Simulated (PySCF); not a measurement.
Spectra and structures to be paired. Level of theory: TDDFT PBE0/def2-SVPD, vertical, gas phase, core orbitals frozen in the response (PySCF). Geometries: GFN2-xTB; one conformer of each isolated species. Triplets are in the Tamm–Dancoff approximation.

A. `CN1[SiH2]N[C@H]([SiH3])[SiH2]1`
B. `[SiH3]CCO[C@@H]1[SiH2]C1`
C. `C=N[Si@@H](N)C[SiH2][SiH3]`
D. `[SiH3]O[SiH2]C1CCC1`
E. `F/C=C/CC(F)=C(F)F`

Lowest singlet levels (six at most, fewer where fewer were computed) with oscillator strengths:

1. 6.17 eV (f 0.167); 6.32 eV (f 0.022); 6.35 eV (f 0.004); 6.55 eV (f 0.002); 6.83 eV (f 0.005); 6.83 eV (f 0.041); T1 4.76 eV
2. 6.16 eV (f 0.047); 6.78 eV (f 0.009); 6.87 eV (f 0.142); 7.16 eV (f 0.041); 7.34 eV (f 0.086); 7.42 eV (f 0.042); T1 4.35 eV
3. 4.04 eV (f 0.000); 5.16 eV (f 0.004); 6.17 eV (f 0.017); 6.29 eV (f 0.020); 6.29 eV (f 0.047); 6.41 eV (f 0.007); T1 3.41 eV
4. 5.27 eV (f 0.002); 5.52 eV (f 0.000); 5.63 eV (f 0.002); 5.77 eV (f 0.013); 5.95 eV (f 0.008); 6.14 eV (f 0.008); T1 5.04 eV
5. 6.58 eV (f 0.001); 7.05 eV (f 0.004); 7.16 eV (f 0.005); 7.63 eV (f 0.003); 7.70 eV (f 0.019); 7.76 eV (f 0.003); T1 6.37 eV

Problem. Match each spectrum to its molecule.

Solution. 1 = B, 2 = E, 3 = C, 4 = A, 5 = D.
- A: S1 at 5.27 eV, HOMO→LUMO (93%); Löwdin shares by element: HOMO nitrogen 53%, carbon 13% or more, silicon 7% or more (atoms not listed hold the other 27%); LUMO silicon 38%, carbon 7% or more (atoms not listed hold the other 55%); HOMO -6.45 and LUMO 0.06 eV.
- B: S1 at 6.17 eV, HOMO→LUMO (87%); Löwdin shares by element: HOMO carbon 45% or more, silicon 28% or more, oxygen 9% (atoms not listed hold the other 18%); LUMO silicon 40% or more, hydrogen 23% or more, carbon 12% or more (atoms not listed hold the other 25%); HOMO -6.93 and LUMO 0.07 eV.
- C: S1 at 4.04 eV, HOMO→LUMO (97%); Löwdin shares by element: HOMO nitrogen 57% or more, carbon 16% or more, silicon 9% or more, hydrogen 7% or more; LUMO carbon 39% or more, nitrogen 30% or more, hydrogen 12% or more (atoms not listed hold the other 19%); HOMO -7.06 and LUMO -0.98 eV.
- D: S1 at 6.58 eV, HOMO→LUMO (95%); Löwdin shares by element: HOMO carbon 33% or more, silicon 15% or more, oxygen 13% (atoms not listed hold the other 38%); LUMO silicon 44%, oxygen 9%, hydrogen 9% or more (atoms not listed hold the other 38%); HOMO -7.67 and LUMO 0.05 eV.
- E: S1 at 6.16 eV, HOMO→LUMO (75%), HOMO→LUMO+1 (12%); Löwdin shares by element: HOMO carbon 58% or more, fluorine 10% or more (atoms not listed hold the other 32%); LUMO carbon 68% or more (atoms not listed hold the other 32%); HOMO -7.49 and LUMO -0.27 eV.
B and E have S1 within 0.01 eV of each other; their strongest listed levels stand at 6.17 eV (f 0.167) and 6.87 eV (f 0.142).

Cost: 5 timed runs behind this (TDDFT PBE0/def2-SVPD; inputs of 13 to 19 atoms) needed 48 s to 2.5 min of wall time each (median 1.7 min), on one thread of various Arm Neoverse and Intel Xeon processors (where recorded). Some hosts were shared with other jobs, which can slow a run.
